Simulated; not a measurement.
Reactions of `O[SiH](F)CF`.

Gas-phase electronic energies from the program, PBE0-D4/def2-TZVP geometries. CCSD(T)/CBS is the MP2 limit (def2-TZVPP, def2-QZVPP) plus CCSD(T) − MP2 in def2-TZVPP, frozen cores. This one scheme is used for every species, atoms too. For atomizations the MP2-based limit and the directly extrapolated one differ by several kJ/mol either way, and by 10 to 25 for some Ge, Se and Sn compounds, so smaller differences from it don't rank the levels. Functionals use def2-TZVPP. No spin–orbit coupling; open shells (•) take unrestricted orbitals. Spin–orbit coupling would lower the free atoms: a little for C, F, O, Si. Bonds to Ge are less sure, by a few kJ/mol each and by 10 to 20 or more in all where they break to atoms, as the def2 sets lack core-valence functions. Scalar relativity is left out up to krypton. One conformer a species, not always the lowest.

| reaction | B2PLYP (kcal/mol) |
| --- | --- |
| `O[SiH](F)CF` → `OC(F)(F)[SiH3]` | 77.2 |
| `O[SiH](F)CF` + H₂O → `O[SiH](O)CF` + H–F | 11.1 |
| `O[SiH](F)CF` + `[CH3][Ge]([CH3])([OH])[F]` → `C[SiH](O)CF` + `[CH3][Ge]([OH])([F])[F]` | 16.0 |
| `O[SiH](F)CF` → C• + 2 F• + 4 H• + O• + Si• | 821.3 |
| `O[SiH](F)CF` + `[SH][Ge][Cl]` → `O[SiH](Cl)CF` + `[F][Ge][SH]` | 13.3 |

Give the CCSD(T)/CBS values in the same order. (Best estimate.)

The calculation gave: 78.5, 10.6, 16.9, 833.9, 13.4 kcal/mol.

Largest T1 diagnostic: 0.015, for `[F][Ge][SH]`.

Wall-clock times of runs on species here (2 to 12 atoms): CCSD(T)/def2-QZVPP single point (3 runs), 0.75 s to 1.9 min each on 2 to 4 threads; CCSD(T)/def2-TZVPP single point (11 runs), 0.25 s to 2.4 min each on 2 to 4 threads, plus one NVIDIA H100 GPU for one of the runs. They ran on various AMD EPYC, Arm Neoverse and Intel Xeon processors (where recorded). Some hosts and some GPUs were shared, and the program was a development build.
